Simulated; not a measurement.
The numbers below are computed, except where a source is named.
S4+, 12 electrons, occupied as [Ne] 3s2. Code: a radial shooting solver on a logarithmic mesh with Libxc functionals. Model: Dirac Kohn-Sham, BP86, spin-unpolarised, spherical densities, finite nucleus; Fermi nuclear charge, rms radius 3.2611 fm.

X-ray form factor f0, the Fourier transform of the density (f0(0) = 12):

sin(theta)/lambda (1/angstrom)  f0 (electrons)
0.05                                    11.875
0.1                                     11.522
0.15                                    10.998
0.2                                     10.378
0.25                                     9.730
0.3                                      9.103
0.4                                      7.993
0.5                                      7.060
0.6                                      6.228
0.8                                      4.737
1                                        3.536
1.25                                     2.518
1.5                                      1.930
2                                        1.411

Cost: the calculation behind this took 0.04 s on one thread (processor not recorded).
